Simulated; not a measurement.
Results at the PBE0-D4/def2-TZVP geometry: LUMO energy (PBE/def2-TZVPP) -3.98 eV; size of the dipole moment (ωB97M-V/def2-TZVPP) 1.63 D; HOMO energy (B3LYP/def2-TZVPP) -6.53 eV.

Each molecule was computed in one conformer, which needn't be the lowest.

**Question.** Which molecule gave them?
A. `CBSCN`
B. `OC(F)(Cl)C=[Se]`
C. `C=NCS`
D. `CC(=S)CF`

**Answer.** B. The others give `C=NCS`: -1.87, 1.70, -6.75; `CC(=S)CF`: -3.10, 1.01, -6.42; `CBSCN`: -1.63, 0.59, -6.81.

B3LYP here is the variant with VWN-RPA as its local correlation; programs differ in this.

Wall times of runs on species here: PBE0-D4/def2-TZVP vibrational analysis (3 runs), 1.7 to 3.2 min each. They ran on 2 to 4 threads of Arm Neoverse V1 or Arm Neoverse V2 (where recorded). Some shared hosts; development build.
